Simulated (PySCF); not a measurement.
Highest harmonic wavenumber (cm⁻¹) of eight silicon and germanium compounds: PBE-D3(BJ) beside PBE0-D3(BJ), computed with PySCF for isolated molecules in the bases named; differences from unrounded values. The eight are the first of their class met in an unordered collection, after screening for sound electronic states; none was chosen by its value. Each level has its own optimised geometry.

```json
[
 {"molecule": "Si(AsH2)2(F)(H) (As₂FH₅Si), SMILES F[SiH]([AsH2])[AsH2]", "basis": "def2-SVP", "PBE0-D3(BJ)": "2230", "PBE-D3(BJ)": "___", "difference": "___"},
 {"molecule": "H10N2Si3, SMILES [SiH2](N)N[SiH2][SiH3]", "basis": "def2-SVP", "PBE0-D3(BJ)": "3722", "PBE-D3(BJ)": "3593", "difference": "-129"},
 {"molecule": "(methylsilylamino)silylmethane (C₂H₁₁NSi₂), SMILES C[SiH2]N[SiH2]C", "basis": "def2-SVP", "PBE0-D3(BJ)": "3613", "PBE-D3(BJ)": "3500", "difference": "-113"},
 {"molecule": "H4O2SeSi, SMILES O[Se]O[SiH3]", "basis": "def2-SVP", "PBE0-D3(BJ)": "3838", "PBE-D3(BJ)": "3651", "difference": "-187"},
 {"molecule": "Si(CF3)(H)2(OH) (CH₃F₃OSi), SMILES O[SiH2]C(F)(F)F", "basis": "def2-SVP", "PBE0-D3(BJ)": "3933", "PBE-D3(BJ)": "___", "difference": "___"},
 {"molecule": "Ge(Me)(NH2)3 (CH9GeN3), SMILES [Ge]([CH3])([NH2])([NH2])[NH2]", "basis": "def2-SVP", "PBE0-D3(BJ)": "3713", "PBE-D3(BJ)": "3566", "difference": "-147"},
 {"molecule": "C3H8GeSi, SMILES [SiH2]1[GeH2][CH]=C1C", "basis": "def2-SVP", "PBE0-D3(BJ)": "3144", "PBE-D3(BJ)": "3051", "difference": "-93"},
 {"molecule": "C3H8N2Si, SMILES N[C@@H]1CN=C1[SiH3]", "basis": "def2-SVP", "PBE0-D3(BJ)": "3637", "PBE-D3(BJ)": "___", "difference": "___"}
]
```

Question: Some entries are withheld; supply them. (An estimate is asked for; the answer gives what the named calculation found.)

Answer: 
- C3H8N2Si, SMILES N[C@@H]1CN=C1[SiH3], PBE-D3(BJ): 3498
- C3H8N2Si, SMILES N[C@@H]1CN=C1[SiH3], difference: -139
- Si(CF3)(H)2(OH) (CH₃F₃OSi), SMILES O[SiH2]C(F)(F)F, PBE-D3(BJ): 3765
- Si(CF3)(H)2(OH) (CH₃F₃OSi), SMILES O[SiH2]C(F)(F)F, difference: -168
- Si(AsH2)2(F)(H) (As₂FH₅Si), SMILES F[SiH]([AsH2])[AsH2], PBE-D3(BJ): 2144
- Si(AsH2)2(F)(H) (As₂FH₅Si), SMILES F[SiH]([AsH2])[AsH2], difference: -86

PBE-D3(BJ) lies below PBE0-D3(BJ) in 8 and above it in 0 of the eight; the mean signed difference is -133 and the largest -187 cm⁻¹.
